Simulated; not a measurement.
Og I, 118 electrons, occupied as [Rn] 5f14 6d10 7s2 7p6 (a chosen configuration; the ground configuration is not known). Method: scalar-relativistic Kohn-Sham, LDA (Slater exchange, Perdew-Zunger correlation), spin-polarised, spherical densities, point nucleus; computed with a radial shooting solver on a logarithmic mesh with Libxc functionals.

Local quantities along the radius. ELF = 1/(1 + alpha^2) is the electron localisation function; alpha = (tau - tau_W)/tau_unif compares the Pauli kinetic energy density with that of the uniform gas (summed over spins); -r V(r) is the screened charge that the Kohn-Sham potential of spin up presents (atomic units); r v_xc is r times the local exchange-correlation potential of spin up (hartree bohr). tau is taken from the large components.

r (bohr),ELF,alpha,-r V(r),r v_xc
0.0005003,1.000,0.008207,117.5,-0.1302
0.0006835,1.000,0.01094,117.3,-0.1581
0.0009413,1.000,0.01518,117.0,-0.1918
0.001286,1.000,0.02176,116.7,-0.2296
0.001757,0.999,0.03295,116.2,-0.2721
0.002419,0.997,0.05434,115.5,-0.3189
0.003305,0.991,0.09719,114.7,-0.3650
0.004552,0.962,0.1976,113.5,-0.4088
0.006219,0.840,0.4360,112.1,-0.4441
0.008564,0.520,0.9598,110.1,-0.4755
0.0117,0.329,1.427,107.7,-0.5211
0.01598,0.459,1.087,104.7,-0.6102
0.02201,0.712,0.6355,100.7,-0.7361
0.03007,0.742,0.5902,95.96,-0.8362
0.04141,0.472,1.058,90.06,-0.8823
0.05657,0.379,1.280,83.22,-0.9669
0.07791,0.663,0.7122,75.08,-1.152
0.1064,0.572,0.8645,66.22,-1.228
0.1454,0.361,1.330,56.70,-1.269
0.2002,0.678,0.6899,46.63,-1.476
0.2736,0.501,0.9976,37.21,-1.426
0.3767,0.394,1.240,28.26,-1.389
0.5147,0.640,0.7497,20.34,-1.534
0.7088,0.449,1.109,13.71,-1.437
0.9683,0.526,0.9493,8.890,-1.364
1.323,0.516,0.9687,5.466,-1.269
1.822,0.458,1.088,3.163,-1.138
2.489,0.600,0.8170,1.828,-1.039
3.427,0.616,0.7893,1.081,-0.8806
4.682,0.314,1.479,0.6633,-0.6337
6.448,0.030,5.674,0.3535,-0.3516
8.809,0.001,44.37,0.1409,-0.1409

On this mesh the ELF has minima near r = 0.012, 0.048, 0.15, 0.32, 0.71, 1.8 bohr, which separate the shells, and maxima near 0.026 (0.76), 0.091 (0.69), 0.20 (0.68), 0.51 (0.64), 1.1 (0.56), 2.9 (0.64).

Run time: the calculation behind this took 0.42 s of wall time on one thread (processor not recorded).
